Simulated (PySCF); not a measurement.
AlCl, quintet, at a GFN2-xTB geometry of the parent state (such geometries of metal compounds can be far from the true shape) (a higher spin typed on purpose: for a closed-shell molecule this is an excited state).

PySCF was given this input:
```python
from pyscf import gto, scf, mp

mol = gto.M(
    atom='''
Al   -0.000000   -0.000000   -1.154140
Cl    0.000000    0.000000    0.882577
''',
    basis='pcseg-1',
    charge=0,
    spin=4,
    verbose=3,
)

mf = scf.UHF(mol)
mf.kernel()

pt = mp.MP2(mf)
pt.kernel()
print('E(MP2) = %.10f' % pt.e_tot)
mf.analyze()
```

Question: What does this run give for the MP2 correlation energy, total energy, SCF-reference <S^2>, nuclear repulsion energy?

Answer: 
The MP2 correlation energy comes out as -0.1325 Eh and the total energy comes out as -701.280984 Ha. The SCF-reference <S^2> comes out as 6.007. The nuclear repulsion energy is 57.4199 Eh.

These values belong to the state on which the SCF converged, which isn't shown to be the lowest.
